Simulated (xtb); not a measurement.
xtb input (GFN-FF):

```bash
xtb mol.xyz --gfnff --opt tight --chrg 1 --uhf 0
```
mol.xyz:
```
7

N     -1.11030711     0.16665959    -0.15104767
C      0.45712151     0.32590879    -0.04544197
O      1.08125206    -0.60514346     0.26790685
H     -1.35273715    -0.80107113     0.08990419
H     -1.59255276     0.80418571     0.49305279
H      0.76560723     1.34681413    -0.29461894
H     -1.44091304     0.36914904    -1.10160728
```

Output:

```
           -------------------------------------------------
          |                Calculation Setup                |
           -------------------------------------------------

          ==================== Thresholds ====================
          CN  :   150.00000
          rep :   500.00000
          disp:  2500.00000
          HB1 :   250.00000
          HB2 :   450.00000

          Pauling EN used:
          Z : 1  EN :  2.20
          Z : 6  EN :  2.55
          Z : 7  EN :  3.04
          Z : 8  EN :  3.44
          electric field strengths (au): 0.000

           -------------------------------------------------
          |           Force Field Initialization            |
           -------------------------------------------------

          distances ...
          ----------------------------------------
          generating topology and atomic info file ...
          pair mat ...
          computing topology distances matrix with Floyd-Warshall algo ...
          making topology EEQ charges ...
          #fragments for EEQ constrain: 1
          ----------------------------------------
          generating topology and atomic info file ...
          pair mat ...
          computing topology distances matrix with Floyd-Warshall algo ...
          making topology EEQ charges ...
          #fragments for EEQ constrain: 1
          rings ...
          # BATM   12
          # H in HB   4
          doing iterative Hueckel for 1 subsystem(s) ...

  atom   neighbors  erfCN metchar sp-hybrid imet pi  qest     coordinates
    1  N       4    3.48   0.00         3    0    0  -0.342   -2.098176    0.314941   -0.285439
    2  C       3    2.77   0.00         2    0    1   0.226    0.863834    0.615878   -0.085873
    3  O       1    0.98   0.00         2    0    1  -0.155    2.043270   -1.143555    0.506271
    4  H       1    0.98   0.00         0    0    0   0.339   -2.556303   -1.513805    0.169894
    5  H       1    0.98   0.00         0    0    0   0.339   -3.009489    1.519691    0.931735
    6  H       1    0.97   0.00         0    0    0   0.255    1.446788    2.545110   -0.556749
    7  H       1    0.98   0.00         0    0    0   0.339   -2.722931    0.697591   -2.081736

          #atoms :   7
          #bonds :   6
          #angl  :   9
          #tors  :   7
          #nmol  :   1
          #optfrag :   1
           -------------------------------------------------
          |                   G F N - F F                   |
          |          A general generic force-field          |
          |                  Version 1.0.3                  |
           -------------------------------------------------
[...]
 model hessian                  ...        0 min,  0.000 sec (  6.339%)
 ANC generation                 ...        0 min,  0.000 sec (  5.904%)
 coordinate transformation      ...        0 min,  0.000 sec (  1.986%)
 single point calculation       ...        0 min,  0.000 sec ( 28.209%)
 optimization log               ...        0 min,  0.000 sec ( 15.783%)
 hessian update                 ...        0 min,  0.000 sec (  1.646%)
 rational function              ...        0 min,  0.000 sec ( 19.025%)

================
 final structure:
================
7
 xtb: 6.7.1
N           -1.07236336477701        0.18245981182627       -0.15174995258764
C            0.33946275979177        0.34638652118125       -0.06221689474915
O            1.10317294635477       -0.57902067097116        0.26286484063664
H           -1.34330348341991       -0.78530437449128        0.08649995679139
H           -1.60529542546967        0.78359205915992        0.49637190527704
H            0.83964386469929        1.30928639096055       -0.27734075447365
H           -1.45384655717924        0.34910293233446       -1.09628113089463

 Bond Distances (Angstroems)
 ---------------------------
N1-C2=1.4241         N1-H4=1.0328         N1-H5=1.0322         N1-H7=1.0322         C2-N1=1.4241         C2-O3=1.2431
C2-H6=1.1062         O3-C2=1.2431         H4-N1=1.0328         H5-N1=1.0322         H6-C2=1.1062         H7-N1=1.0322
 C  H  Rav=1.1062 sigma=0.0000  Rmin=1.1062  Rmax=1.1062     1
 N  H  Rav=1.0324 sigma=0.0003  Rmin=1.0322  Rmax=1.0328     3
 N  C  Rav=1.4241 sigma=0.0000  Rmin=1.4241  Rmax=1.4241     1
 O  C  Rav=1.2431 sigma=0.0000  Rmin=1.2431  Rmax=1.2431     1

 selected bond angles (degree)
 --------------------
H4-N1-C2=110.70                H5-N1-C2=113.91                H5-N1-H4=105.39                H7-N1-C2=113.91
H7-N1-H4=105.39                H7-N1-H5=106.84                O3-C2-N1=122.67                H6-C2-N1=122.43
H6-C2-O3=114.90

 selected dihedral angles (degree)
 ---------------------------------
O3-C2-N1-H4=  0.00            O3-C2-N1-H5=118.55            O3-C2-N1-H7=241.45            H6-C2-N1-H4=180.00
H6-C2-N1-H5=298.55            H6-C2-N1-H7= 61.45
           -------------------------------------------------
          |                Final Singlepoint                |
           -------------------------------------------------
         :::::::::::::::::::::::::::::::::::::::::::::::::::::
         ::                     SUMMARY                     ::
         :::::::::::::::::::::::::::::::::::::::::::::::::::::
         :: total energy               0.379463827775 Eh    ::
         :: gradient norm              0.000110730753 Eh/a0 ::
         ::.................................................::
         :: bond energy               -1.060275348038 Eh    ::
         :: angle energy               0.000813429269 Eh    ::
         :: torsion energy             0.001927739014 Eh    ::
         :: repulsion energy           0.052772564498 Eh    ::
         :: electrostat energy         1.385594838755 Eh    ::
         :: dispersion energy         -0.001372247432 Eh    ::
         :: HB energy                  0.000000000000 Eh    ::
         :: XB energy                  0.000000000000 Eh    ::
         :: bonded atm energy          0.000002851709 Eh    ::
         :: external energy            0.000000000000 Eh    ::
         :: add. restraining           0.000000000000 Eh    ::
         :: total charge               1.000000000000 e     ::
         :::::::::::::::::::::::::::::::::::::::::::::::::::::

           -------------------------------------------------
          |                Property Printout                |
           -------------------------------------------------

molecular dipole:
                 x           y           z       tot (Debye)
 q only:       -1.985       1.150      -0.502       5.969
           -------------------------------------------------
          |                Geometry Summary                 |
           -------------------------------------------------

      molecular mass/u    :       46.0486070
   center of mass at/Å    :        0.0676663      -0.0190698       0.0116369
  moments of inertia/u·Å² :        0.8700593E+01   0.5005226E+02   0.5598277E+02
rotational constants/cm⁻¹ :        0.1937527E+01   0.3368006E+00   0.3011218E+00

 * 5 selected distances

     #   Z          #   Z                                           value/Å
     1   7 N        2   6 C                                       1.4241283 (max)
     2   6 C        3   8 O                                       1.2431050
     1   7 N        4   1 H                                       1.0328307
     1   7 N        5   1 H                                       1.0322009
     1   7 N        7   1 H                                       1.0322009 (min)

 * 3 distinct bonds (by element types)

   Z      Z             #   av. dist./Å        max./Å        min./Å
   1 H    7 N           3     1.0324108     1.0328307     1.0322009
   6 C    7 N           1     1.4241283     1.4241283     1.4241283
   6 C    8 O           1     1.2431050     1.2431050     1.2431050
Note: The following floating-point exceptions are signalling: IEEE_UNDERFLOW_FLAG IEEE_DENORMAL
normal termination of xtb

optimized geometry written to: xtbopt.xyz

           -------------------------------------------------
          | TOTAL ENERGY                0.379463827775 Eh   |
          | GRADIENT NORM               0.000110730753 Eh/α |
           -------------------------------------------------
########################################################################
[WARNING] Runtime exception occurred
-1- gfnff_setup: Could not read topology file.
########################################################################

------------------------------------------------------------------------
------------------------------------------------------------------------
 total:
 SCF:
 ANC optimizer:
```

It need not be the lowest isomer of its formula.
